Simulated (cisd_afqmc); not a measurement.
Input (AFQMC/CISD/cc-pV(D+d)Z; cisd_afqmc is a phaseless AFQMC code with CISD trial states that reads the integrals written by the unnamed code): A basis named .json is the Basis Set Exchange file of that set.

Unnamed-code input:
```python
import cisd_afqmc

open("ham.yaml", "w").write("""\
crystal:
  periodic: [false, false, false]
  atoms:
    - {symbol: Al, position_ang: [-0.70780498, 0.33737732, -0.09652456]}
    - {symbol: H, position_ang: [-0.73631629, 0.97169783, 1.36759112]}
    - {symbol: H, position_ang: [-0.23177637, 1.26583287, -1.30407465]}
    - {symbol: H, position_ang: [-1.70392674, -0.85430408, -0.41583787]}
    - {symbol: O, position_ang: [1.08434129, -0.61844522, 0.13668890]}
    - {symbol: H, position_ang: [1.45525865, -0.49480259, 1.01995716]}
    - {symbol: H, position_ang: [1.74349516, -0.32676741, -0.50632763]}
basis:
  gaussian:
    orbitals: cc-pV_D+d_Z.json
magnetization: {spin_polarized: false}
correlation: {method: ccsd, electrons: outside_noble_gas, hamiltonian_folder: ham}
""")
rep = cisd_afqmc.dft("ham.yaml")
e_ccsd = rep["correlation"]["coupled_cluster"]["energy"]["hartree"]
out = cisd_afqmc.run("ham", e_ccsd, trial="CISD", walkers=100, populations=8, threads=8, dt=0.005, steps=40, early=24, settle=10, least=32,
    cut=5e-5, rank_cut=2e-4, target=0.0004, seconds=1500, seed=1, memory=17280, gpu=False)
```

Output:

```
orbitals 56, occupied [7], factors 329 of 590, rank of the doubles 138 of 343
E(HF) = -319.696802
E(CCSD) on the cut factors = -320.014502, shift to the whole factors -0.000013
Energy of the trial state on the determinant = -320.014519
  tau behind 7.2 of longer steps, mean of the populations' last blocks
   2.0  -320.02070
   4.0  -320.02048
   6.0  -320.02068
   8.0  -320.02027
blocks 341 (0 outliers left out), error by blocks joined: 1: 0.00019, 2: 0.00022, 4: 0.00026, 8: 0.00028, 16: 0.00030
E(AFQMC/CISD) = -320.02019 +/- 0.00030
```
